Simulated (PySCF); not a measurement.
# CH12GeSi3

CH12GeSi3 is a small molecule, neutral, singlet. The structure, one conformer, was relaxed in the gas phase by PBE0-D3(BJ)/def2-SVP. No frequency run checks that it is a minimum.

SMILES: [SiH3][CH2][GeH]([SiH3])[SiH3]

| atom | x (Å) | y (Å) | z (Å) |
| --- | --- | --- | --- |
| Ge1 | -0.516 | -0.179 | 0.581 |
| Si2 | -0.337 | 2.199 | 0.472 |
| Si3 | -2.714 | -0.836 | -0.070 |
| C4 | 0.801 | -1.029 | -0.618 |
| Si5 | 2.576 | -0.506 | -0.293 |
| H6 | -0.246 | -0.647 | 2.029 |
| H7 | -0.264 | 2.618 | -0.963 |
| H8 | -1.549 | 2.824 | 1.088 |
| H9 | 0.877 | 2.703 | 1.183 |
| H10 | -2.973 | -0.370 | -1.469 |
| H11 | -3.740 | -0.231 | 0.833 |
| H12 | -2.856 | -2.325 | -0.035 |
| H13 | 0.706 | -2.122 | -0.511 |
| H14 | 0.525 | -0.777 | -1.655 |
| H15 | 3.529 | -1.183 | -1.227 |
| H16 | 2.965 | -0.841 | 1.112 |
| H17 | 2.709 | 0.974 | -0.475 |

Shieldings: GIAO PBE0/pcSseg-1. Shifts are against computed references at the same level: C TMS (σ 184.4 ppm), H TMS (σ 31.27 ppm), Si TMS (σ 352.0 ppm). Core levels by delta-SCF with SCAN, pcX-2 on the ionised atom and pcseg-1 elsewhere, spin-free X2C (2p3/2 is the spin-free 2p value less a third of a first-order spin-orbit splitting); from the vacuum level, for chosen atoms.

Question: Give the NMR and core-level values of the distinct atoms.

Answer: 
```tsv
atoms	bonded to	σ (ppm)	δ (ppm)	core level (eV)
Ge1	1 C + 2 Si + 1 H	1584.7	-	-
Si2	1 Ge + 3 H	451.8	-99.8	2p3/2 106.36
Si3	1 Ge + 3 H	447.5	-95.6	2p3/2 106.37
C4	1 Ge + 1 Si + 2 H	197.2	-12.8	1s 289.86
Si5	1 C + 3 H	416.5	-64.5	2p3/2 106.53
H6	1 Ge	27.47	3.79	-
H7 H8 H9	1 Si	27.58	3.69	-
H10 H11 H12	1 Si	27.59	3.68	-
H13	1 C	31.22	0.05	-
H14	1 C	31.58	-0.31	-
H15 H16 H17	1 Si	27.26	4.01	-
```

Values are those of this one static structure, with the three H of a rotating XH3 group averaged; atoms that internal rotation interchanges would show their mean in an NMR spectrum.

Question: By CAM-B3LYP/def2-SVPD (TDDFT singlets, Tamm-Dancoff triplets, ionisation by delta-SCF), where does absorption start, and what does vertical ionisation take?

Answer: The lowest singlet lies at 6.58 eV (f 0.031), the strongest of the first 6 at 7.24 eV (f 0.193), the lowest triplet at 5.87 eV; vertical ionisation takes 9.43 eV.

Shieldings and excitations lack spin-orbit coupling, which matters at and next to atoms heavier than Zn.

Cost: 3 timed runs behind this (inputs of 17 atoms) took 35 s to 2.8 min of wall time each, on one thread of AMD EPYC 7R43. Among them: PBE0/pcSseg-1 NMR shielding, 35 s; TDDFT CAM-B3LYP/def2-SVPD, 2.8 min. The times give a sense of scale, and aren't a controlled comparison. The hosts were shared, so the times are rough.
